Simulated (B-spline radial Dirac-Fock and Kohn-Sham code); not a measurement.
These are calculated numbers from a radial atomic solver; the model is relaxed Dirac-Fock hole states (ΔSCF) with Breit and QED corrections and a finite nucleus. The model has no electron correlation.

**Question.** An atom or ion in its tabulated ground configuration has these computed binding energies (the last is its least bound level). Which is it?

| level | binding energy (eV) |
| --- | --- |
| 2p1/2 | 1098.0 |
| 2p3/2 | 1087.5 |
| 3s | 434.5 |

**Answer.** Mn¹⁴⁺: Z = 25 with 11 electrons, [Ne] 3s1.

**Question.** An atom or ion in its tabulated ground configuration has these computed binding energies (the last is its least bound level). Which is it?

```
level  binding energy (eV)
    K              96465.0
   L3              17093.5
   M1               7244.0
   M2               6949.4
   M3               6366.3
   M4               5908.7
   M5               5785.6
```

**Answer.** Po⁵⁶⁺: Z = 84 with 28 electrons, [Ar] 3d10. The hydrogen-like estimate √(E/Ry) = 84.2 for the K level lies 0.2 above Z (screening lowers it, relativity raises it); the outermost level, at 5785.6 eV, points to the charge.
